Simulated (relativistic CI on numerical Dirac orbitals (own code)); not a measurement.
Computed by Dirac-Coulomb-Breit CI, separate exchange-only KLI orbitals for each configuration, QED by a radiative potential, unscaled Slater integrals (own radial code, finite nucleus).

The strongest absorption lines from the ground level of an ion, among the configurations computed and to levels below about 174 eV (vacuum wavelength in nm, gf): 8.0681 (1.3), 8.1566 (0.43), 8.1744 (0.43), 8.2969 (0.43), 8.3985 (0.096), 8.4631 (0.29), 8.8313 (0.34), 9.0120 (0.28).

Task: Which ion is it?
A. Es²⁴⁺
B. Es²⁶⁺
C. Es²²⁺
D. Bk²²⁺

Result: A. Es²⁴⁺ has 75 electrons and the ground level 5s²5p⁶5d⁷ ⁴F9/2; the strongest line goes to 5s²5p⁶5d⁶5f ²I°11/2. The pattern of lines fixes the number of electrons, and along that sequence the line energies rise steadily with the charge (about as its square where n changes within one kind of shell, about linearly where n is kept but much faster in heavy ions where fine structure, which grows about as Z⁴, sets the gap, and irregularly where shells cross), which fixes Z. Configurations outside the model, such as inner-shell arrays, can give stronger lines. At this charge energies of transitions that change n are usually good to better than 1 %, and those within a shell (Δn = 0) to a few per cent. Terms inside the open d or f shell come out 10 to 20 % too wide with unscaled integrals.

LS names give the leading component of a level, which can be under half, so a name can repeat, a term be missing and a line seem to break the LS rules.

Timing: the run behind this took 1.7 s (wall time) on one thread (processor not recorded).
